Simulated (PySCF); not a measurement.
In(F)2(Cl)(NH3) (ClF₂H₃InN), SMILES N.[Cl][In]([F])[F] (of its parts, which are bonded in the computed structure), neutral, multiplicity 1.

Geometry: B3LYP-D3(BJ)/def2-SVP. The structure was generated by enumeration; whether it is a known compound was not checked. The def2 effective core potentials stand for the cores of In; spin–orbit coupling is left out.

Two levels are set side by side: PBE/def2-TZVP (PySCF) and B3LYP/def2-TZVP (PySCF). Same geometry, gas phase. Differences are taken from unrounded values.

```
quantity                     B3LYP
---------------------------  -----
orbital gap (eV)              6.35
highest occupied level (eV)  -8.62
lowest empty level (eV)      -2.27
dipole moment (D)             5.99
mean polarisability (bohr³)   53.4
```

Task: What does PBE give, and how far is it from B3LYP? (The exact figures need the calculation; the answer reports its results.)

Result: 
```tsv
quantity	PBE	PBE minus B3LYP
orbital gap (eV)	4.60	-1.75
highest occupied level (eV)	-7.43	1.19
lowest empty level (eV)	-2.83	-0.56
dipole moment (D)	5.94	-0.05
mean polarisability (bohr³)	56.3	2.8
```

Without exact exchange PBE keeps part of each electron's self-repulsion, which lifts occupied levels and narrows the gap. PBE's more diffuse valence density responds more strongly to a field. Differences between two approximate levels are no errors against the true value.

Rough cost on one machine, each run with all the roots and properties that it gave: B3LYP against PBE within a factor of 2.
